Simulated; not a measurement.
Calculated with an electronic-structure code (gas phase, PBE0-D4/def2-TZVP geometries, no zero-point term in ΔE). CBS: MP2 limit from def2 TZ/QZ plus the TZ coupled-cluster correction, frozen cores. This one scheme is used for every species. Double bonds are as drawn, so ΔE can hold a change between cis and trans. Functionals use def2-TZVPP. One conformer a species, not always the lowest.

`CB/C=C/[SiH3]` + H₂O → `CB/C=C/O` + SiH₄  (formal hydrolysis of a C–Si bond)

```json
{"level": "ωB97M-V", "ΔE (eV)": "0.28"}
{"level": "PBE", "ΔE (eV)": "0.15"}
{"level": "SCS-MP2/def2-TZVPP", "ΔE (eV)": "0.36"}
{"level": "HF/CBS(def2)", "ΔE (eV)": "0.26"}
```

Question: What does CCSD(T)/CBS give? (An estimate is asked.)

Answer: Computed: +0.43 eV. The listed levels differ from it by -0.15, -0.28, -0.07, -0.17 eV.

Largest T1 diagnostic among the species: 0.013.

In def2-TZVPP, CCSD(T) changes the Hartree–Fock value by +0.11 eV (the triples alone add −0.00 eV) and MP2 changes it by +0.15 eV. From PBE to PBE0 (25 % exact exchange), in def2-TZVPP and without D4, ΔE moves by +0.06 eV.

CCSD(T)/CBS has its own doubt, a few kJ/mol and more with outer-core shells, so smaller differences from it don't rank the levels.

Wall-clock times of runs on species here (3 to 14 atoms): PBE0-D4/def2-TZVPP single point (4 runs), 0.2 to 6 s each; CCSD(T)/def2-TZVPP single point (4 runs), 0.3 s to 4.6 min each. They ran on 2 to 4 threads of Arm Neoverse V1 or Intel Xeon 6975P-C (where recorded). Some hosts were shared, and the program was a development build.
